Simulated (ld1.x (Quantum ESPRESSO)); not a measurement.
LDA (PZ) TM dataset for astatine, fully relativistic all-electron reference.

- Element: astatine (At)
- Generator: ld1.x (Quantum ESPRESSO) 7.5
- Type: norm-conserving Troullier–Martins (Kleinman–Bylander form)
- Functional: LDA (PZ)
- Relativity: fully relativistic
- Frozen core: [Xe] 4f14 5d10
- Valence charge: 7
- Reference configuration: 6s2 6p5
- Partial waves: 6p (bound): rc 2.24 bohr; 6s (bound): rc 2.12 bohr
- Local potential: the s channel
- Core correction: Bessel-smoothed model core inside 1.10 bohr

Open shells are filled in proportion to 2j + 1 (rel_dist='average').

All-electron outer shells of the reference configuration (LDA (PZ), scalar-relativistic, ld1.x):

```
shell  level (eV)  outermost node (bohr)  outermost maximum (bohr)
   5p     -116.90                   0.46                      0.81
   5d      -39.73                   0.49                      0.97
   6s      -19.66                   0.93                      1.70
   6p       -6.85                   1.07                      2.16
```

Problem. Does the generator finish with these settings?

Solution. Yes, a potential is produced and its reference levels are reproduced.

Problem. Estimate the cutoffs (Ry, on a coarse ladder) from which the occupation-weighted sum of valence levels, in a spherical-Bessel basis at the reference potential, stays within 10 and 1 mRy of its value at 400 Ry.

Solution. 30 Ry and 50 Ry.

Problem. Does the potential have ghost states?

Solution. No extra level below or beside the all-electron valence levels (p1/2, p3/2, s, d, f tested).

Problem. Tests: 6s2 6p4; 6s2 6p3; 6s2 6p2; 6s2 6p1; 6s2 6p5.3; 6s2 6p4.5; 6s1 6p5. Which has the largest error in its energy relative to the reference configuration, and how large is it?

Solution. 6s2 6p1, with -223 meV (all-electron minus pseudo) on +96.17 eV.

Run time: the run behind this needed 1.9 s on one thread (processor not recorded).
